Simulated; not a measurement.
The numbers below are computed, except where a source is named.
All-electron atom: Ac LXXIV in [Ne] 3s2 3p4 (the NIST ground configuration).

Code: a radial shooting solver on a logarithmic mesh with Libxc functionals. Model: scalar-relativistic Kohn-Sham, PBE, spin-polarised, spherical densities, point nucleus; open shells are filled with parallel spins first (spin-orbit coupling, left out, can overturn this in heavy ions).

Energy parts (eV):
total: -517736.04
kinetic: 626435.64
electron-nucleus: -1182603.60
Hartree: 44192.97
exchange-correlation: -5761.05

Orbitals (lengths in bohr, moments of r in powers of bohr; <r^-3> diverges for s and p1/2; r(90%) holds 90 % of the orbital's charge):
| orbital | occ. | eigenvalue (eV) | r(90%) | <r^-3> |
|---|---|---|---|---|
| 1s up | 1 | -113618.2 | 0.0264 | - |
| 1s down | 1 | -113608.7 | 0.0264 | - |
| 2s up | 1 | -26041.58 | 0.0928 | - |
| 2s down | 1 | -26035.11 | 0.0928 | - |
| 2p up | 3 | -22892.28 | 0.0896 | 42220 |
| 2p down | 3 | -22882.96 | 0.0896 | 42200 |
| 3s up | 1 | -10382.84 | 0.212 | - |
| 3s down | 1 | -10355.76 | 0.212 | - |
| 3p up | 3 | -9473.363 | 0.217 | 11970 |
| 3p down | 1 | -9446.527 | 0.217 | 11960 |

The highest occupied level is 3p down at -9446.5 eV. Summed over all electrons, <r^2> = 0.1783 bohr^2, which gives a Langevin (diamagnetic) susceptibility term of -0.141 x 10^-6 cm^3/mol. Spin moment in Bohr magnetons: 2.

Timing: the calculation behind this took 0.16 s of wall time on one thread (processor not recorded).
